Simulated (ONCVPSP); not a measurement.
## Pseudopotentials across the periodic table

Generated with ld1.x 7.5 (TM, RRKJ, ultrasoft, PAW), atompaw 4.2 or ONCVPSP 4.0.1. The cutoff is in Ry: for ld1.x and atompaw files where the sum of valence levels is converged to 10 mRy in a Bessel basis, for ONCV files where the hardest occupied wave has 1 mHa per electron of residual kinetic energy. The error is the largest all-electron minus pseudo excitation energy over each file’s own test configurations (ionisations up to +4, promotions, holes and added fractions of an electron), all of which were solved. The labels leave out finer settings (local radius, basis sizes, second energies), which also bear on the numbers. Spin-polarised tests are not counted. The rows are a selection from randomly drawn settings: files with unsolved tests, undetermined cutoffs or missed reference levels are left out.

A true bound ghost makes a file unfit for plane-wave use even where its test errors are small: the radial tests pick states by their node count and pass the ghost by.

| element | potential | cutoff (Ry) | largest error (meV) | bound ghosts |
| --- | --- | --- | --- | --- |
| N | ONCV, PBE, scalar-relativistic, rc 0.80/2.30/1.80 (spd), local smoothed, core correction no, reference 2s2 2p2, qcut 8.6/6.9/5.8, projectors 2/2/2 | 61 | +1657 | none |
| Ne | ONCV, LDA (Perdew-Zunger), scalar-relativistic, rc 0.60/0.85 (sp), local smoothed, core correction yes, reference 2s2 2p4, qcut 11.6/13.3, projectors 3/2 | 150 | +45 | s |
| Sc | ONCV, PBE, scalar-relativistic, rc 1.70/2.35/2.50/2.05 (spdf), local smoothed, core correction yes, reference 3s2 3p6 3d1 4s1 4p1, qcut 6.4/6.9/5.7/5.3, projectors 2/2/2/2 | 29 | -6.6 | none |
| Tm | ONCV, PBEsol, scalar-relativistic, rc 1.90/2.85/2.90 (spd), local smoothed, core correction yes, reference 5s2 5p6 5d1 6s1 6p1, qcut 7.5/5/4.2, projectors 3/2/2 | 35 | +6.0 | none |
| W | ONCV, PBE, scalar-relativistic, rc 1.60/1.75/2.40/0.85 (spdf), local smoothed, core correction yes, reference 4f14 5s2 5p6 5d4 6s2, qcut 6.1/8/6.3/20.4, projectors 2/2/2/2 | 362 | -13 | s |
| Hg | ONCV, PBE, scalar-relativistic, rc 1.50/1.50/1.85/1.40 (spdf), local smoothed, core correction yes, reference 5s2 5p6 5d10 6s2, qcut 8.9/11/8.1/8.5, projectors 2/3/3/2 | 72 | -38 | none |
| Tl | ONCV, LDA (Perdew-Zunger), scalar-relativistic, rc 2.20/3.15 (sp), local s, core correction yes, reference 6s1.5 6p1.5, qcut 2.9/2.8, projectors 0/2 | 30 | -214 | none |
| U | ONCV, LDA (Perdew-Wang 92), scalar-relativistic, rc 1.95/2.90/3.05/1.95 (spdf), local smoothed, core correction yes, reference 5f3 6s2 6p6 6d1, qcut 5.3/3.9/3/10, projectors 2/3/1/1 | 69 | -19 | none |

(1) Fill in the row for Hf: ONCV, PBEsol, fully relativistic, rc 1.65/1.80/2.65 (spd), local smoothed, core correction yes, reference 5s2 5p6 5d1, qcut 7.3/6.1/5.9, projectors 2/2/3.

(2) Fill in the row for Se: ONCV, BLYP, scalar-relativistic, rc 1.55/1.95/1.55 (spd), local smoothed, core correction yes, reference 4s2 4p4, qcut 4/5/5.9, projectors 3/2/2.

## Answers

(1) cutoff 38 Ry, largest error -255 meV, bound ghosts: none.

(2) cutoff 65 Ry, largest error +23 meV, bound ghosts: s, d.

Run times: 10 timed runs behind this took 2.5 to 9.8 s of wall time each (median 5.4 s), on one thread (processor not recorded).
